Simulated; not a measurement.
Stretching the B1–H2 bond in BClH2 (SMILES BCl) (multiplicity 1 held, fragments rigid). Energies count from the point at 1.185 Å.
Geometry at that point (charge 0, multiplicity 1):
```xyz
4

B     -0.017    -0.399    -1.118
H     -1.066    -0.490    -1.663
H      1.016    -0.683    -1.625
Cl     0.008     0.186     0.522
```

Restricted levels (R-, RO-) in cc, def2 and unpolarised 6-31G sets keep to the state of the molecule at rest. U- levels take the lowest unrestricted solution at each point, which mixes spins at long bonds. Active spaces are followed from a long bond inwards. Curves can end on different states.

Frozen-core correlation.

Run with an electronic-structure code.

Energies in kJ/mol.

```
R (Å)  U-SCS-MP2/cc-pV(D+d)Z  R-CCSDT(Q)/cc-pV(D+d)Z  SC-NEVPT2 on CASSCF(2,2)/cc-pV(D+d)Z  FIC-MRCISD+Q on CASSCF(2,2)/cc-pV(D+d)Z
-----  ---------------------  ----------------------  ------------------------------------  ---------------------------------------
0.948                    121                     122                                   125                                      121
1.067                     27                      28                                    29                                        ?
1.185                      0                       0                                     0                                        0
1.304                     10                       9                                     8                                        ?
1.422                     42                      39                                    36                                       40
1.600                    107                     101                                    96                                      101
1.778                    178                     167                                   160                                        ?
2.074                    327                     266                                   257                                      267
2.371                    396                     340                                   329                                      341
2.726                    425                     394                                   383                                      395
3.200                    437                     426                                   415                                      427
3.793                    440                     437                                   426                                      438
```

### Question
Fill in the missing entries.

### Answer

- 1.067, FIC-MRCISD+Q on CASSCF(2,2)/cc-pV(D+d)Z: 28
- 1.304, FIC-MRCISD+Q on CASSCF(2,2)/cc-pV(D+d)Z: 10
- 1.778, FIC-MRCISD+Q on CASSCF(2,2)/cc-pV(D+d)Z: 168

Doubts at one or more of the structures used: a spin-contaminated determinant (U-SCS-MP2/cc-pV(D+d)Z); a restricted determinant that unrestricted orbitals would lower (R-CCSDT(Q)/cc-pV(D+d)Z); other coupled-cluster roots lie near (R-CCSDT(Q)/cc-pV(D+d)Z); T1 above 0.05 (R-CCSDT(Q)/cc-pV(D+d)Z).
